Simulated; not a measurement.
The actinium ion Ac+, configuration [Rn] 5f0.5 7s1.5 (fractional occupations, a model configuration). Calculated with a radial shooting solver on a logarithmic mesh with Libxc functionals: Dirac Kohn-Sham, PBE, spin-unpolarised, spherical densities, finite nucleus; open shells fill j = l - 1/2 first; Fermi nuclear charge, rms radius 5.6697 fm.

Normalised radial functions P(r) = r R(r) (large component), r in bohr:

```
   r/bohr * 5d5/2 (the largest magnitude, 1.11, reaches the edge; | marks zero)
 0.001255                             *
 0.001715                             *
 0.002362                             *
 0.003253                             *
 0.004479                             *
 0.006169                             *
 0.008427                             *
  0.01161                             *
  0.01598                             |*
  0.02201                             |*
  0.03031                             |  *
  0.04141                             |    *
  0.05702                             |       *
  0.07853                             |         *
   0.1081                             |         *
   0.1489                             |   *
   0.2035                     *       |
   0.2802              *              |
   0.3859                    *        |
   0.5314                             |         *
   0.7318                             |                         *
    1.008                             |                          *
    1.377                             |                *
    1.896                             |     *
    2.611                             |*
    3.596                             *
    4.952                             *
    6.765                             *
    9.316                             *
    12.83                             *
```

5d5/2: eigenvalue -81.804 eV, 2 radial nodes at r = 0.166, 0.458 bohr, <r> = 0.976 bohr, 90 % of the charge inside 1.43 bohr.

Cost: the calculation behind this needed 0.19 s of wall time on one thread (processor not recorded).
